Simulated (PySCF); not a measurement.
Isomers of C6H8O, one GFN2-xTB conformer each. Single-point energies are computed at PBE0/pcSseg-1 (PySCF, gas phase, no added dispersion term), electronic only.

| SMILES | GFN2-xTB relative energy (kJ/mol) |
| --- | --- |
| CC=C=CC(C)=O | 188.9 |
| Cc1ccoc1C | 0.0 |
| C#CC[C@@H]1CCO1 | 242.4 |
| C#CC(=C)OCC | 258.5 |
| C=C[C@@H]1C=COC1 | 135.0 |
| C#CCCC(C)=O | 204.8 |
| COC1=CCC=C1 | 97.8 |
| OCC1C=CC=C1 | 129.7 |

Conformers: `[CH3:1][CH:2]=[C:3]=[CH:4][C:5]([CH3:6])=[O:7]` with C3–C4–C5–C6 2°; `[CH:1]#[C:2][CH2:3][C@@H:4]1[CH2:5][CH2:6][O:7]1` with C2–C3–C4–C5 -70°; `[CH:1]#[C:2][C:3](=[CH2:4])[O:5][CH2:6][CH3:7]` with C2–C3–O5–C6 180°, C3–O5–C6–C7 180°; `[CH2:1]=[CH:2][C@@H:3]1[CH:4]=[CH:5][O:6][CH2:7]1` with C1–C2–C3–C4 -121°; `[CH:1]#[C:2][CH2:3][CH2:4][C:5]([CH3:6])=[O:7]` with C2–C3–C4–C5 180°, C3–C4–C5–C6 180°; `[CH3:1][O:2][C:3]1=[CH:4][CH2:5][CH:6]=[CH:7]1` with C1–O2–C3–C4 0°; `[OH:1][CH2:2][CH:3]1[CH:4]=[CH:5][CH:6]=[CH:7]1` with H–O1–C2–C3 50°, O1–C2–C3–C4 55°.

Problem. What does PBE0/pcSseg-1 give for the same structures?

Solution. 
```
          SMILES  PBE0/pcSseg-1 E (Eh)  PBE0/pcSseg-1 (kJ/mol)  GFN2-xTB (kJ/mol)  point group
       Cc1ccoc1C            -308.26307                     0.0                0.0            –
     OCC1C=CC=C1            -308.22971                    87.6              129.7            –
     COC1=CCC=C1            -308.22879                    90.0               97.8           Cs
    CC=C=CC(C)=O            -308.21998                   113.2              188.9           C1
C=C[C@@H]1C=COC1            -308.21703                   120.9              135.0           C1
     C#CCCC(C)=O            -308.20643                   148.7              204.8           Cs
     C#CC(=C)OCC            -308.16955                   245.5              258.5           Cs
 C#CC[C@@H]1CCO1            -308.16552                   256.1              242.4           C1
```

Both levels put the same isomer lowest; measured from each level's own lowest isomer, the values differ by up to 75.7 kJ/mol (CC=C=CC(C)=O: 188.9 against 113.2). As drawn, the lowest has an aromatic ring, which the highest lacks; the highest has a four-membered ring and a C≡C bond, which the lowest lacks. Neighbours about 10 kJ/mol apart or less (OCC1C=CC=C1 and COC1=CCC=C1; CC=C=CC(C)=O and C=C[C@@H]1C=COC1) can change places with a better method, another conformer or zero-point energy.

Problem. Which frontier levels, dipoles and rotational constants go with these structures?

Solution. 
```tsv
SMILES	HOMO (eV, PBE0/pcSseg-1)	LUMO (eV)	dipole (D)	A, B, C (MHz)
Cc1ccoc1C	-6.08	0.69	0.88	3616, 3296, 1762
OCC1C=CC=C1	-6.55	-0.83	1.48	4936, 2275, 2098
COC1=CCC=C1	-6.02	-0.21	1.24	7087, 1974, 1574
CC=C=CC(C)=O	-7.09	-1.38	4.24	6761, 1295, 1166
C=C[C@@H]1C=COC1	-6.26	0.07	0.92	6844, 1860, 1602
C#CCCC(C)=O	-7.35	-0.50	2.64	8061, 1205, 1069
C#CC(=C)OCC	-6.72	-0.44	1.28	5888, 1499, 1213
C#CC[C@@H]1CCO1	-7.24	1.04	1.58	7592, 1572, 1400
```

Cost: 8 timed runs behind this (PBE0/pcSseg-1 NMR shielding; inputs of 15 atoms) took 15 to 19 s of wall time each (median 17 s), on one thread of Arm Neoverse V1 (where recorded). Some hosts were shared, so the times are rough.
